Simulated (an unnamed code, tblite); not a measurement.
Forces on AlCl2(CN) (AlCNCl₂) at its r2SCAN-D4/def2-SVP geometry. Charge 0, multiplicity 1.

The xTB rows come from tblite.

GFN1-xTB (tblite), largest force 1.43 eV/Å:

```xyz
5
positions Å, forces eV/Å
Al    0.583    0.030    0.127    0.193    0.010    0.042
Cl    1.341   -1.137    1.668   -0.059    0.216   -0.263
Cl    1.791    1.299   -0.988   -0.141   -0.226    0.219
C    -1.288   -0.067   -0.279   -1.393   -0.072   -0.305
N    -2.426   -0.125   -0.527    1.400    0.072    0.306
```

GFN2-xTB (tblite), largest force 2.70 eV/Å:

```
Al 1.762 0.091 0.383
Cl -0.400 0.502 -0.683
Cl -0.595 -0.554 0.468
C -2.637 -0.136 -0.575
N 1.870 0.096 0.408
```

PBE0-D4/def2-TZVP (unnamed code), largest force 1.56 eV/Å:

```
Al 0.155 0.008 0.034
Cl -0.109 0.146 -0.197
Cl -0.166 -0.160 0.137
C -1.403 -0.072 -0.307
N 1.523 0.078 0.333
```

Time and hardware: 3 timed runs behind this (inputs of 5 atoms) needed up to 2.7 s of wall time each, on 1 to 4 threads of Arm Neoverse V1. The hosts were shared with other jobs. The unnamed code was a development build.
